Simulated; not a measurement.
Gas-phase electronic energies from the program, PBE0-D4/def2-TZVP geometries. CCSD(T)/CBS adds triple-zeta CCSD(T) − MP2 to the extrapolated MP2 energy (def2 sets, frozen cores). This one scheme is used for every species. Functionals use def2-TZVPP. B3LYP here is the variant with VWN-RPA as its local correlation; programs differ in this. For Ge outer-core shells are correlated without core-valence functions, which leaves a few kJ/mol of doubt a bond. Scalar relativity is left out up to krypton. One conformer a species, not always the lowest.

`C[O][GeH]([F])[Cl]` + `C=[N][AlH][NH2]` → `C=[N][GeH]([F])[Cl]` + `C[O][AlH][NH2]`  (redistribution)

| level | ΔE (eV) |
| --- | --- |
| B3LYP | -0.41 |
| r2SCANh | -0.40 |

Question: What does CCSD(T)/CBS give? (An estimate is asked.)

Answer: Computed: -0.44 eV. The listed levels differ from it by 0.03, 0.04 eV.

Largest T1 diagnostic among the species: 0.013.

In def2-TZVPP, CCSD(T) changes the Hartree–Fock value by −0.04 eV (the triples alone add −0.01 eV) and MP2 changes it by −0.05 eV. Leaving LDA and LC-ωPBE aside and taking each functional with its dispersion term where it has one, the values, not all of them listed here, spread over 0.05 eV, from PBE-QIDH to B97M-V.

CCSD(T)/CBS has its own doubt, a few kJ/mol and more with outer-core shells, so smaller differences from it don't rank the levels.

Wall-clock times of runs on species here (8 to 10 atoms): LC-wPBE/def2-TZVPP single point (4 runs), 1.6 to 7.5 s each; PBE0-D4/def2-TZVP vibrational analysis (3 runs), 76 s to 2.7 min each. They ran on 2 to 4 threads of Arm Neoverse V1 or Intel Xeon 6975P-C (where recorded). Some hosts were shared with other jobs. The program was a development build.
